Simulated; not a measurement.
PBE against PBE0 for B(Me)3. Each level is taken at its own relaxed geometries (where no basis is named, def2-TZVP; DFT functionals carry a dispersion term only where D3 is named).

The structure compared is the lowest at PBE0 among those that both levels reach and that pass the checks made (modes over 15 cm⁻¹, clear bonding, no singlet with degenerate open orbitals and, where defined, T1 under 0.022 for singlets or 0.03 for open shells and <S²> within 0.1 of the pure value). Its geometry at PBE:

```xyz
13

B      0.0003     0.0085     0.0117
C      1.5129    -0.1443    -0.3976
H      1.9314    -1.1335    -0.1526
H      2.0839     0.5696     0.2286
H      1.7445     0.0998    -1.4446
C     -0.5341    -0.6734     1.3264
H     -1.1579    -1.5357     1.0191
H     -1.2165    -0.0225     1.8963
H      0.2406    -1.0648     2.0015
C     -0.9775     0.8288    -0.9121
H     -1.9647     1.0488    -0.4814
H     -1.1419     0.2467    -1.8388
H     -0.5207     1.7719    -1.2564
```
Charge 0, spin multiplicity 1.

| quantity | PBE | r2SCAN | B3LYP (VWN5) | PBE0 |
|---|---|---|---|---|
| triplet above singlet (kcal/mol) | 98.7 | - | - | (withheld) |
| mean C–B bond of the singlet (Å) | 1.575 | 1.569 | 1.574 | (withheld) |
| mean C–H bond of the singlet (Å) | 1.103 | 1.096 | 1.096 | (withheld) |
| highest mode of the singlet (cm⁻¹) | 3041 | 3105 | 3086 | (withheld) |
| harmonic zero-point energy of the singlet (kcal/mol) | 68.68 | 70.37 | 70.42 | (withheld) |

Q: Estimate the withheld PBE0 values from the levels shown.

A: 
- triplet above singlet (kcal/mol), PBE0: 102.5
- mean C–B bond of the singlet (Å), PBE0: 1.569
- mean C–H bond of the singlet (Å), PBE0: 1.096
- highest mode of the singlet (cm⁻¹), PBE0: 3126
- harmonic zero-point energy of the singlet (kcal/mol), PBE0: 70.66

PBE − PBE0: triplet above singlet (kcal/mol) -3.8; mean C–B bond of the singlet (Å) +0.005; mean C–H bond of the singlet (Å) +0.007; highest mode of the singlet (cm⁻¹) -85; harmonic zero-point energy of the singlet (kcal/mol) -1.98.

A dash: that level gave no like point that passes the checks.

Energy differences are electronic, without zero-point terms. Open shells are unrestricted. Singlets are unrestricted at PBE, PBE0, r2SCAN, B3LYP (VWN5). Only some starts were tried; other isomers or loose complexes may lie lower. Multiplicity 5 is left out (unconverged or unlike at the two levels, or too high above the lowest end found). Modes are matched by rank, not by symmetry. The multiplicity alone is fixed; the levels may sit in different spatial states. 

PBE0 is itself an approximate functional, so these are differences between two approximations. Differences are taken before rounding.
Like structures have the same bonds, angles within 12° and torsions within 30°; open shells and d-metal species must also agree within 0.045 Å and 12 % in the top mode, and such a diatomic may not be both longer by over 0.015 Å and stiffer by over 3 % at one level, to screen out the grossest mismatches of electronic state.
Bonds are judged by distance (1.2 times the sum of covalent radii, 1.32 for bridging hydrogen, 1.5 where pieces are held stiffly; atoms across a flat four-ring of two O, N, S or halogen bridges, and doubly bridged s-block atoms, are not joined).
